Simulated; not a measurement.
Question: The nobelium ion No2+, [Rn] 5f14. Method: non-relativistic Kohn-Sham, r2SCAN, spin-polarised, spherical densities, point nucleus; meta-GGA in the generalised Kohn-Sham scheme; computed with a radial shooting solver on a logarithmic mesh with Libxc functionals. Every spin shell is full or empty, so the densities are truly spherical. Functionals are evaluated on that one density, not self-consistently. Rank these exchange functionals by their error against the exact value of the orbitals, and give that value: LDA, AM05, SOGGA, EV93, APBE, revTPSS, SCAN, MVS.

Answer: Exact: -511.601 hartree. From best to worst, with 100 (|E| - |E exact|)/|E exact| (equal figures are ties): SCAN +0.02, MVS +0.06, APBE +0.22, EV93 -0.54, revTPSS -0.86, SOGGA -1.60, AM05 -3.22, LDA -3.37.

Timing: the calculation behind this took 0.23 s (wall time) on one thread (processor not recorded).
